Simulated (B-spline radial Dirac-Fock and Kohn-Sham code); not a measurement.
Binding energies of Sg¹²⁺ at several levels of theory

System: Sg¹²⁺, configuration [Rn] 5f8 (tabulated as the ground configuration, which this calculation does not bear out).

The density-functional columns are spherical, spin-unpolarised Dirac-Kohn-Sham results without Breit or QED terms: −ε is minus the orbital energy of the initial state and ΔSCF the difference of two total energies. The reference in the last column comes from Dirac-Fock (average of configuration) total-energy differences with a finite nucleus, the Breit interaction including its frequency dependence, and self-energy and vacuum-polarisation corrections. All numbers are from an atomic code on a B-spline grid, in eV; a selection of levels is shown. The Kohn-Sham columns are given as differences from the reference. For the 1s level of heavy atoms much of the gap between ΔSCF and the reference is the Breit and QED part, -1229.0 eV here; for other levels the error of the functional can be larger.

```csv
level,LDA −ε − DF,LDA ΔSCF − DF,Dirac-Fock
K,+248.7,+1249.1,164981.2
L1,-184.1,+17.9,33067.7
L2,-73.1,+197.8,32034.5
L3,-166.3,+21.3,24166.6
M1,-141.4,-76.6,8980.1
M2,-107.4,-36.5,8503.4
M3,-115.8,-58.4,6611.4
M4,-88.8,-19.8,5887.0
M5,-94.0,-29.0,5545.5
N1,-89.5,-58.7,2694.3
N2,-75.7,-44.3,2468.6
N3,-74.1,-46.6,1936.9
N4,-57.3,-29.2,1587.3
N5,-57.0,-29.8,1496.5
N6,-34.1,-4.9,1035.4
N7,-34.8,-6.0,1010.1
O1,-40.2,-22.6,843.3
O2,-32.8,-15.4,744.0
O3,-35.1,-19.3,597.9
O4,-22.1,-6.9,449.0
O5,-22.1,-7.4,426.8
"O6,7",-11.3,+2.0,253.6
P1,-14.4,-3.5,303.5
P2,-8.5,+2.0,263.4
P3,-7.5,+1.8,225.1
```
